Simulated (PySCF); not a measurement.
# Solvent effects on NMR parameters

Bonds: C1-N2, N2-C3, C3-C4, C4-N5, N5-N6, N6-C7, C7-C8, C8-N9, C7-N10, N10-C4. C1 carries H11, H12, H13; C3 carries H14; N6 carries H15; C8 carries H16; N9 carries H17.

GIAO PBE0/pcSseg-1 in PySCF 2.14.0 with density-fitted response routines on one PBE0-D3(BJ)/def2-SVP conformer, non-relativistic, equivalent nuclei averaged. Solvents enter as an IEF-PCM continuum (chloroform with ε = 4.7, acetonitrile with ε = 35.7) around the gas-phase geometry. Shifts are referred to TMS computed in the same medium.

In chloroform, δ in ppm: C4 165.2, C8 161.7, C3 161.1, C7 154.5, C1 52.4, H17 11.64, H15 10.29, H16 8.36, H14 8.32, H11/H12/H13 3.84. Dipole moment 1.59 D.

Task: How does each δ change in the more polar medium?

Result: 
```tsv
atoms	environment	Δδ, acetonitrile
C4	carbon bonded to C, 2 N	+0.1
C8	carbon bonded to C, N, H	+1.9
C3	carbon bonded to C, N, H	+1.1
C7	carbon bonded to C, 2 N	+0.7
C1	carbon bonded to N, 3 H	+0.1
H17	hydrogen on a nitrogen bonded to C	-0.19
H15	hydrogen on a nitrogen bonded to C, N	+0.29
H16	hydrogen on a carbon bonded to C, N	+0.10
H14	hydrogen on a carbon bonded to C, N	+0.04
H11/H12/H13	hydrogen on a carbon bonded to N	+0.02
```

Changes are relative to chloroform. The dipole moment becomes 1.72 D in acetonitrile.

Task: Which nuclei move most (in ppm), and what does the model miss?

Result: C8 (carbon bonded to C, N, H, +1.9 ppm) in acetonitrile. A continuum only polarises the solute; specific hydrogen bonds, the anisotropy of aromatic solvents and changes of geometry or conformer are outside it.

Cost: of two timed runs behind this (PBE0/pcSseg-1 NMR shielding; inputs of 17 atoms), the shorter took 30 s of wall time and the longer 32 s, on one thread of Arm Neoverse V1. The hosts were shared with other jobs, which can slow a run.
